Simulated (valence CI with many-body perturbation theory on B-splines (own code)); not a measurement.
## E1 transitions of Th LXXXVI

Level of theory: configuration interaction combined with many-body perturbation theory (CI+MBPT): three valence electrons over a frozen Dirac-Fock core [He], a basis of 11 s, 11 p, 10 d, 8 f, 5 g, 2 h functions for each j, with the one-electron correlation potential Σ1, the two-electron term Σ2, the three-electron term Σ3, Breit, model QED; selected CI, second order for the rest, scaled by the run's own slope (own B-spline code, finite nucleus).

No measured spectrum was set against this ion. As an estimate, large intervals hold to a few tenths of a per cent, small ones and those within an open d or f shell to about a per cent.

Lines 151 to 200 of 567 in falling wavelength, among levels below 1954.4 Ry, chosen from the strongest by gf and those to the six lowest levels. Wavelengths and rates use the calculated energies. Electric multipoles are in the length gauge, E1 and E2 with the static RPA response of the core. Weak lines are less certain than strong ones. Lines between different terms over intervals too small for the method are left out, as are lines whose strength nearly cancels. The highest levels of a list are the least certain.

Levels are named by their leading jj configuration (3d3/2^4 stands for four electrons in 3d with j = 3/2), which in mixed levels can hold well under half, so a name can repeat and another be missing. Letters in brackets count levels of one name in rising energy.

```
λ vac (nm)                       Upper                       Lower   A (s⁻¹)  S (a.u.)
    0.5460      (2s 2p1/2 5g7/2) J=5/2      (2s 2p1/2 4f7/2) J=5/2  7.23e+12  3.48e-03
    0.5458  (2s 2p1/2 5g7/2) J=7/2 [b]  (2s 2p1/2 4f7/2) J=7/2 [b]  6.93e+12  4.45e-03
    0.5457       (2p1/2^2 5g7/2) J=7/2       (2p1/2^2 4f7/2) J=7/2  8.17e+12  5.25e-03
    0.5457  (2s 2p1/2 5g7/2) J=7/2 [a]  (2s 2p1/2 4f7/2) J=7/2 [a]  8.14e+12  5.23e-03
    0.5457          (2s^2 5g7/2) J=7/2          (2s^2 4f7/2) J=7/2  8.14e+12  5.22e-03
    0.5455      (2s 2p1/2 5g7/2) J=9/2      (2s 2p1/2 4f7/2) J=9/2  7.77e+12  6.22e-03
    0.5421      (2s 2p1/2 5g9/2) J=7/2      (2s 2p1/2 4f7/2) J=5/2  2.18e+14  1.37e-01
    0.5419  (2s 2p1/2 5g9/2) J=9/2 [b]  (2s 2p1/2 4f7/2) J=7/2 [b]  2.20e+14  1.73e-01
    0.5419      (2s 2p1/2 5g9/2) J=7/2  (2s 2p1/2 4f7/2) J=7/2 [b]  1.45e+13  9.09e-03
    0.5419  (2s 2p1/2 5g9/2) J=9/2 [a]  (2s 2p1/2 4f7/2) J=7/2 [a]  2.31e+14  1.82e-01
    0.5418          (2s^2 5g9/2) J=9/2          (2s^2 4f7/2) J=7/2  2.31e+14  1.82e-01
    0.5417     (2s 2p1/2 5g9/2) J=11/2      (2s 2p1/2 4f7/2) J=9/2  2.31e+14  2.18e-01
    0.5416  (2s 2p1/2 5g9/2) J=9/2 [b]      (2s 2p1/2 4f7/2) J=9/2  1.16e+13  9.08e-03
    0.5379       (2p1/2^2 5f5/2) J=5/2       (2p1/2^2 4d5/2) J=5/2  9.59e+12  4.42e-03
    0.5370  (2s 2p1/2 5f5/2) J=5/2 [a]  (2s 2p1/2 4d5/2) J=5/2 [a]  9.45e+12  4.34e-03
    0.5366      (2s 2p1/2 5f5/2) J=7/2      (2s 2p1/2 4d5/2) J=7/2  9.02e+12  5.50e-03
    0.5363          (2s^2 5f5/2) J=5/2          (2s^2 4d5/2) J=5/2  9.52e+12  4.35e-03
    0.5333      (2s 2p1/2 5g7/2) J=5/2      (2s 2p1/2 4f5/2) J=3/2  2.04e+14  9.15e-02
    0.5332  (2s 2p1/2 5g7/2) J=7/2 [b]  (2s 2p1/2 4f5/2) J=5/2 [b]  2.10e+14  1.26e-01
    0.5332      (2s 2p1/2 5g7/2) J=5/2  (2s 2p1/2 4f5/2) J=5/2 [b]  2.54e+13  1.14e-02
    0.5331          (2s^2 5g7/2) J=7/2          (2s^2 4f5/2) J=5/2  2.28e+14  1.36e-01
    0.5331  (2s 2p1/2 5g7/2) J=7/2 [a]  (2s 2p1/2 4f5/2) J=5/2 [a]  2.29e+14  1.37e-01
    0.5331       (2p1/2^2 5g7/2) J=7/2       (2p1/2^2 4f5/2) J=5/2  2.29e+14  1.37e-01
    0.5330      (2s 2p1/2 5g7/2) J=9/2      (2s 2p1/2 4f5/2) J=7/2  2.28e+14  1.70e-01
    0.5329  (2s 2p1/2 5g7/2) J=7/2 [b]      (2s 2p1/2 4f5/2) J=7/2  1.90e+13  1.14e-02
    0.5315       (2p1/2^2 5f7/2) J=7/2       (2p1/2^2 4d5/2) J=5/2  1.41e+14  8.37e-02
    0.5314      (2s 2p1/2 5f7/2) J=5/2      (2s 2p1/2 4d5/2) J=3/2  1.25e+14  5.57e-02
    0.5311  (2s 2p1/2 5f7/2) J=7/2 [b]  (2s 2p1/2 4d5/2) J=5/2 [b]  1.29e+14  7.61e-02
    0.5310      (2s 2p1/2 5f7/2) J=5/2  (2s 2p1/2 4d5/2) J=5/2 [b]  1.51e+13  6.69e-03
    0.5307  (2s 2p1/2 5f7/2) J=7/2 [a]  (2s 2p1/2 4d5/2) J=5/2 [a]  1.40e+14  8.23e-02
    0.5302      (2s 2p1/2 5f7/2) J=9/2      (2s 2p1/2 4d5/2) J=7/2  1.41e+14  1.04e-01
    0.5301  (2s 2p1/2 5f7/2) J=7/2 [b]      (2s 2p1/2 4d5/2) J=7/2  1.14e+13  6.70e-03
    0.5299          (2s^2 5f7/2) J=7/2          (2s^2 4d5/2) J=5/2  1.41e+14  8.27e-02
    0.5209       (2p1/2^2 5d3/2) J=3/2       (2p1/2^2 4p3/2) J=3/2  1.45e+13  4.04e-03
    0.5202      (2s 2p1/2 5d3/2) J=5/2      (2s 2p1/2 4p3/2) J=5/2  1.28e+13  5.32e-03
    0.5200  (2s 2p1/2 5d3/2) J=3/2 [a]  (2s 2p1/2 4p3/2) J=3/2 [a]  1.42e+13  3.95e-03
    0.5192          (2s^2 5d3/2) J=3/2          (2s^2 4p3/2) J=3/2  1.42e+13  3.93e-03
    0.5125      (2s 2p1/2 5f5/2) J=3/2      (2s 2p1/2 4d3/2) J=1/2  9.85e+13  2.62e-02
    0.5118  (2s 2p1/2 5f5/2) J=5/2 [b]  (2s 2p1/2 4d3/2) J=3/2 [b]  1.09e+14  4.33e-02
    0.5117      (2s 2p1/2 5f5/2) J=3/2  (2s 2p1/2 4d3/2) J=3/2 [b]  3.24e+13  8.56e-03
    0.5115       (2p1/2^2 5f5/2) J=5/2       (2p1/2^2 4d3/2) J=3/2  1.33e+14  5.29e-02
    0.5110  (2s 2p1/2 5f5/2) J=5/2 [a]  (2s 2p1/2 4d3/2) J=3/2 [a]  1.31e+14  5.16e-02
    0.5109          (2s^2 5f5/2) J=5/2          (2s^2 4d3/2) J=3/2  1.33e+14  5.25e-02
    0.5105      (2s 2p1/2 5f5/2) J=7/2      (2s 2p1/2 4d3/2) J=5/2  1.32e+14  6.93e-02
    0.5104  (2s 2p1/2 5f5/2) J=5/2 [b]      (2s 2p1/2 4d3/2) J=5/2  2.21e+13  8.70e-03
    0.5077       (2p1/2^2 5d5/2) J=5/2       (2p1/2^2 4p3/2) J=3/2  7.69e+13  2.98e-02
    0.5076      (2s 2p1/2 5d5/2) J=3/2      (2s 2p1/2 4p3/2) J=1/2  5.65e+13  1.46e-02
    0.5071      (2s 2p1/2 5d5/2) J=7/2      (2s 2p1/2 4p3/2) J=5/2  7.71e+13  3.97e-02
    0.5071  (2s 2p1/2 5d5/2) J=5/2 [b]  (2s 2p1/2 4p3/2) J=3/2 [b]  6.53e+13  2.52e-02
    0.5071  (2s 2p1/2 5d5/2) J=5/2 [a]  (2s 2p1/2 4p3/2) J=3/2 [a]  7.66e+13  2.96e-02
```

Timing: the run behind this took 94 s (wall time) on one thread of Arm Neoverse V1. The host was shared, so the time is rough.
